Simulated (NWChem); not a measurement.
Al2N2H4F4; SMILES of its parts [NH2][Al]([F])[F].[NH2][Al]([F])[F]

```xyz
12

Al     0.0000     1.3850     0.0000
Al     0.0000    -1.3850     0.0000
N      0.0000     0.0000     1.3538
H     -0.8200     0.0000     1.9637
H      0.8200     0.0000     1.9637
F      1.4483     2.2072     0.0000
F     -1.4483     2.2072     0.0000
N      0.0000     0.0000    -1.3538
H     -0.8200     0.0000    -1.9637
H      0.8200     0.0000    -1.9637
F      1.4483    -2.2072     0.0000
F     -1.4483    -2.2072     0.0000
```
Atoms are numbered in this order, from 1.

Computed with NWChem. Pople sets run with spherical d functions. Structure relaxed at the PBE0/def2-SVP level. Atomic charges in e: unrestrained fits to the electrostatic potential beside Mulliken populations; buried atoms are poorly determined by the fit.

For level Hartree-Fock/6-31G*:

```
Quantity      Value
------------  -----
ESP Al1        1.30
Mulliken Al1   1.54
ESP Al2        1.30
Mulliken Al2   1.54
ESP N3        -0.92
Mulliken N3   -1.21
Mulliken F6   -0.60
Mulliken F7   -0.60
```

Q: How do the values read with level B3LYP/def2-SVP instead?

A: 
| Property | Value |
|---|---|
| ESP Al1 | 1.11 |
| Mulliken Al1 | 0.94 |
| ESP Al2 | 1.11 |
| Mulliken Al2 | 0.94 |
| ESP N3 | -0.72 |
| Mulliken N3 | -0.48 |
| Mulliken F6 | -0.40 |
| Mulliken F7 | -0.40 |
